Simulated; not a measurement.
All-electron atom: the curium ion Cm88+ in [He] 2s2 2p4. All-electron calculation, non-relativistic Kohn-Sham, PBE, spin-polarised, spherical densities, point nucleus; open shells are filled with parallel spins first (spin-orbit coupling, left out, can overturn this in heavy ions); relativity is left out, which matters for an element this heavy. Program: a radial shooting solver on a logarithmic mesh with Libxc functionals.

Radial electron density D(r) = 4 pi r^2 rho(r):

```
   r/bohr * D(r) (the largest magnitude, 117, reaches the edge; | marks zero)
 0.001124 |   *
 0.001237 |   *
 0.001362 |    *
 0.001499 |     *
  0.00165 |      *
 0.001816 |        *
 0.001999 |         *
   0.0022 |           *
 0.002403 |            *
 0.002645 |               *
 0.002911 |                 *
 0.003205 |                   *
 0.003528 |                      *
 0.003883 |                         *
 0.004274 |                             *
 0.004705 |                                *
 0.005179 |                                    *
 0.005701 |                                       *
 0.006275 |                                           *
 0.006908 |                                              *
 0.007604 |                                                 *
  0.00837 |                                                   *
 0.009213 |                                                     *
  0.01014 |                                                      *
  0.01116 |                                                      *
  0.01229 |                                                     *
  0.01353 |                                                    *
  0.01489 |                                                  *
  0.01639 |                                               *
  0.01804 |                                            *
  0.01986 |                                          *
  0.02186 |                                       *
  0.02406 |                                      *
  0.02649 |                                      *
  0.02916 |                                       *
  0.03209 |                                         *
  0.03533 |                                           *
  0.03889 |                                              *
   0.0428 |                                                *
  0.04712 |                                                *
  0.05145 |                                               *
  0.05664 |                                             *
  0.06234 |                                        *
  0.06862 |                                  *
  0.07554 |                           *
  0.08315 |                    *
  0.09153 |              *
   0.1007 |        *
   0.1109 |     *
   0.1221 |  *
   0.1344 |*
   0.1479 |*
   0.1628 *
   0.1792 *
   0.1973 *
   0.2172 *
```

D(r) has 2 maxima, at r = 0.0109, 0.0471 bohr, and minima at 0.0259 bohr, inside which lie 2.23 electrons.

Run time: the calculation behind this took 0.06 s (wall time) on one thread (processor not recorded).
